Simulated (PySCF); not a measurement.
Compound: C2H8BN.
Atom-mapped SMILES: `[BH2:1][N:2]([CH3:3])[CH3:4]` (hydrogens: H5, H6 on B1; H7, H8, H9 on C3; H10, H11, H12 on C4)

Computed, not measured: PBE0-D3(BJ)/def2-SVP geometry optimisation, gas phase (PySCF 2.14.0).

Problem. What internal coordinates does the optimisation give?

Solution. 
```json
{"bond": "B1–N2", "length (Å)": "1.391"}
{"bond": "N2–C3, N2–C4", "length (Å)": "1.444"}
{"bond": "B1–H5, B1–H6", "length (Å)": "1.210"}
{"bond": "C3–H7 and 5 like bonds", "length (Å)": "1.102"}
```

Bonds in one row agree within 0.01 Å and their mean is given. A selection of angles:
```json
{"angle": "N2–B1–H5", "degrees": "119.0"}
{"angle": "H5–B1–H6", "degrees": "121.8"}
{"angle": "B1–N2–C3", "degrees": "123.2"}
{"angle": "C3–N2–C4", "degrees": "113.6"}
{"angle": "N2–C3–H7", "degrees": "111.2"}
{"angle": "N2–C3–H8", "degrees": "110.1"}
{"angle": "H7–C3–H8", "degrees": "108.6"}
{"angle": "H7–C3–H9", "degrees": "107.2"}
```

N2 (boron-bound nitrogen) is planar (angles 123.2°, 123.2° and 113.6°, sum 360.0°, 0.00 Å off the plane of its three neighbours). The 4 heavy atoms lie in one plane (0.000 Å rms). B1 (three-coordinate boron) is planar (angles 121.8°, 119.2° and 119.0°, sum 360.0°, 0.00 Å off the plane of its three neighbours). Of the pairs four or more bonds apart, H5···H10 is among the closest relative to their van der Waals radii: 2.35 Å, 98 % of the sum of Bondi's values.

Point group: C2v (every atom within 0.08 Å of its image). Whether it is a minimum is left open (no frequencies).

The PBE0-D3(BJ)/def2-SVP geometry optimisation behind this (12 atoms in its input) needed 6.5 s (wall time) on one thread of Arm Neoverse V1, with a peak memory of 0.43 GiB. The host was shared with other jobs.
